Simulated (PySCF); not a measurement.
## Computed data sheet: `CC#[N]->[Sn]([Cl])([Cl])([Cl])([Cl])<-[N]#CC` (trans-Sn(NCMe)2Cl4)

Species: trans-Sn(NCMe)2Cl4, C4H6Cl4N2Sn.
Bonds: Sn1–N2, Sn1–N8, Sn1–Cl14, Sn1–Cl15, Sn1–Cl16, Sn1–Cl17, N2–C3, C3–C4, N8–C9, C9–C10. Hydrogens: H5, H6, H7 on C4; H11, H12, H13 on C10.

From PBE0-D3(BJ)/def2-SVP geometry optimisation, gas phase, def2 core potentials past Kr (PySCF):

```
Rotational constants A, B, C : 0.629, 0.318, 0.318 GHz
```

From PBE0/def2-SVPD ground state and vertical TDDFT (core frozen in the response) (PySCF):

```
Dipole moment                                          : 0.47 D
HOMO energy                                            : -7.31 eV
LUMO energy                                            : -2.04 eV
HOMO–LUMO gap                                          : 5.27 eV
Lowest singlet excitation                              : 3.96 eV (313 nm, f = 0.000)
Strongest line among the 10 lowest singlet transitions : S2/S3 at 4.62 eV (268 nm, f = 0.067 summed over these states)
Lowest triplet excitation (Tamm–Dancoff)               : 3.67 eV
Static isotropic polarisability                        : 159.6 au
```

KT2/pcSseg-1 (def2-TZVP on Sn) ground state and GIAO shieldings (PySCF):

```
13C chemical shifts (computed TMS as zero) by class         : 103.6 (C3/C9), 1.3 (C4/C10) ppm
1H chemical shifts (computed TMS as zero) by class          : 2.20 (H5/H6/H7/H11/H12/H13) ppm
Isotropic shieldings of nuclei other than C and H, by class : 24 (N2/N8), 509 (Cl14/Cl15/Cl16/Cl17) ppm
```

Monoisotopic mass (most abundant isotopes): 341.8307 u.

The principal polarisabilities are 145.0, 145.0 and 188.8 au; their mean is the isotropic value. The polarisability is 23.65 Å³ as a volume (1 au = 0.148185 Å³). No computed singlet falls in the visible range (750 to 380 nm, 1.65 to 3.26 eV); S1 lies 0.70 eV above its blue end. The rotational constants are those of a nearly prolate symmetric top. The dipole matches unit charges of opposite sign 0.10 Å apart (1 e·Å = 4.8032 D).

Atoms past krypton carry effective core potentials; spin–orbit coupling is left out. Atoms bound to Sn lack the heavy atom's spin–orbit term in their shielding, so their NMR values are less reliable. NMR classes are plain means over equivalent atoms (diastereotopic ones count apart unless rotation or inversion swaps them), as if these changed places fast; in this geometry the members of some classes differ.

Wall times with 17 atoms in the input: KT2/pcSseg-1 Sn:def2-TZVP NMR shielding, 2.1 min; TDDFT PBE0/def2-SVPD, 3.5 min; PBE0-D3(BJ)/def2-SVP geometry optimisation, 8 min. They ran on one thread of Intel Xeon at 2.7 GHz. Each time covers all that its run computed. The hosts were shared with other jobs.
